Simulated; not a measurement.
TiC₄N₄O₄⁺, that is Ti(NCO)4 with one electron fewer. Total charge 1; doublet. Geometry PBE-D4/def2-SVP, that of the neutral singlet; atoms count from 1.

```xyz
13

Ti   -0.0059    0.0013    0.0045
N     0.5413    0.3079   -1.7618
C     0.9073    0.5149   -2.9100
O     1.2593    0.7140   -4.0173
N     1.5004   -0.0982    1.1154
C     2.4893   -0.1634    1.8317
O     3.4422   -0.2262    2.5228
N    -0.9552   -1.6126    0.0929
C    -1.5565   -2.6756    0.1515
O    -2.1381   -3.6994    0.2079
N    -1.1084    1.4078    0.5699
C    -1.8372    2.3234    0.9246
O    -2.5387    3.2064    1.2679
```

Single mean-field runs in def2-TZVP are fitted with def2-universal-jkfit.

Q: Estimate the Mulliken populations from the PBE0/def2-TZVP orbitals of the program.

A: 
| atom | charge (e) | spin (α − β) | d electrons |
| --- | --- | --- | --- |
| Ti1 | 1.73 | -0.19 | 2.04 |
| N2 | -0.44 | 0.21 | – |
| C3 | 0.34 | -0.05 | – |
| O4 | -0.08 | 0.13 | – |
| N5 | -0.44 | 0.21 | – |
| C6 | 0.34 | -0.05 | – |
| O7 | -0.08 | 0.13 | – |
| N8 | -0.44 | 0.21 | – |
| C9 | 0.34 | -0.05 | – |
| O10 | -0.08 | 0.13 | – |
| N11 | -0.44 | 0.21 | – |
| C12 | 0.34 | -0.05 | – |
| O13 | -0.08 | 0.13 | – |
Mulliken values depend strongly on the basis.

Q: Where does the spin sit?

A: Summed by element: Ti -0.19, N 0.85, C -0.19, O 0.53, of 1 unpaired in all. Largest on single atoms: N11 0.21, N5 0.21, N8 0.21.

Q: And the Mayer bond orders between heavy atoms (over 0.3)?

A: Ti1–N2 0.77 (1.87 Å); Ti1–N5 0.77 (1.87 Å); Ti1–N8 0.77 (1.87 Å); Ti1–N11 0.77 (1.87 Å); N2–C3 2.00 (1.22 Å); C3–O4 2.17 (1.18 Å); N5–C6 2.00 (1.22 Å); C6–O7 2.17 (1.18 Å); N8–C9 2.00 (1.22 Å); C9–O10 2.17 (1.18 Å); N11–C12 2.00 (1.22 Å); C12–O13 2.17 (1.18 Å).
